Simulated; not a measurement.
Computed with PBE0-D3(BJ)/def2-SVP // PBE-D3(BJ)/def2-SVP. Gas-phase values, no solvent. One relaxed conformer stands for a flexible species; it need not be the lowest.  In the def2 sets, heavy atoms carry core potentials.

Reference species: drum (HSn)5(cyclopentylSn)O6(HCO2)6 (neutral, multiplicity 1).

The LUMO is -1.70 eV. The HOMO is -7.67 eV and the HOMO–LUMO gap is 5.96 eV.

After one change: the LUMO hardly moves; the HOMO falls by 0.14 eV; the HOMO–LUMO gap rises by 0.13 eV.

**Question.** What was changed between the two runs? The new species is one of these.
(A) drum (HSn)5(methylSn)O6(HCO2)6
(B) drum (HSn)5(2,2,2-trifluoroethylSn)O6(HCO2)6
(C) drum (HSn)5(ethylSn)O6(HCO2)6
(D) drum (HSn)5(but-3-enylSn)O6(HCO2)6

**Answer.** C, drum (HSn)5(ethylSn)O6(HCO2)6
